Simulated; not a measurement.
Ionisation ladder of berkelium, from Bk LXVII to Bk LXXXVIII. Each ion is in the ground configuration listed by NIST, and IE = E(next ion) - E(this ion). All-electron calculation, non-relativistic Kohn-Sham, PBE, spin-polarised, spherical densities, point nucleus; open shells are filled with parallel spins first (spin-orbit coupling, left out, can overturn this in heavy ions); relativity is left out, which matters for an element this heavy. Program: a radial shooting solver on a logarithmic mesh with Libxc functionals.

species          configuration  E (hartree)  IE, Delta-SCF (eV)  <r> HOMO (bohr)  IE, NIST (eV)    kind  error (eV)
Bk LXVII     [Ar] 3d10 4s2 4p1  -25263.9030              4501.5            0.293           5040  theory      -538.5
Bk LXVIII        [Ar] 3d10 4s2  -25098.4760              4698.3            0.298           5270  theory      -571.7
Bk LXIX          [Ar] 3d10 4s1  -24925.8167              4779.3            0.297           5360  theory      -580.7
Bk LXX               [Ar] 3d10  -24750.1789              8523.3            0.128           8500  theory       +23.3
Bk LXXI               [Ar] 3d9  -24436.9535              8700.2            0.127           8670  theory       +30.2
Bk LXXII              [Ar] 3d8  -24117.2288              8877.7            0.127           8850  theory       +27.7
Bk LXXIII             [Ar] 3d7  -23790.9791              9055.7            0.126           9050  theory        +5.7
Bk LXXIV              [Ar] 3d6  -23458.1867              9234.0            0.125           9240  theory        -6.0
Bk LXXV               [Ar] 3d5  -23118.8450              9464.6            0.124           9420  theory       +44.6
Bk LXXVI              [Ar] 3d4  -22771.0260              9649.1            0.124           9880  theory      -230.9
Bk LXXVII             [Ar] 3d3  -22416.4288              9834.2            0.123          10070  theory      -235.8
Bk LXXVIII            [Ar] 3d2  -22055.0295             10019.7            0.123          10280  theory      -260.3
Bk LXXIX              [Ar] 3d1  -21686.8125             10205.3            0.122          10480  theory      -274.7
Bk LXXX                   [Ar]  -21311.7736             10709.4            0.142          11020  theory      -310.6
Bk LXXXI          [Ne] 3s2 3p5  -20918.2111             10865.8            0.142          11190  theory      -324.2
Bk LXXXII         [Ne] 3s2 3p4  -20518.9011             11019.5            0.141          11380  theory      -360.5
Bk LXXXIII        [Ne] 3s2 3p3  -20113.9428             11222.8            0.141          11550  theory      -327.2
Bk LXXXIV         [Ne] 3s2 3p2  -19701.5141             11381.7            0.140          13090  theory     -1708.3
Bk LXXXV          [Ne] 3s2 3p1  -19283.2455             11537.8            0.140          13300  theory     -1762.2
Bk LXXXVI             [Ne] 3s2  -18859.2398             11861.1            0.148          13720  theory     -1858.9
Bk LXXXVII            [Ne] 3s1  -18423.3528             12024.7            0.148          13910  theory     -1885.3
Bk LXXXVIII               [Ne]  -17981.4534               27799           0.0539          28380  theory      -580.9

Reference values: NIST Atomic Spectra Database (exp. = measured, semi-emp. = semi-empirical, theory = theoretical value adopted there). The ionisation energy per charge of the ion left behind rises most, in proportion, at Bk LXXXVIII ([Ne]), from 138.21 to 315.90 eV. Relativity is left out here, which matters for elements this heavy. Open shells are spherical and high-spin; term and fine-structure splittings are not resolved.

Run times: 23 timed runs behind this took 0.06 to 0.15 s of wall time each (median 0.1 s), on one thread (processor not recorded).
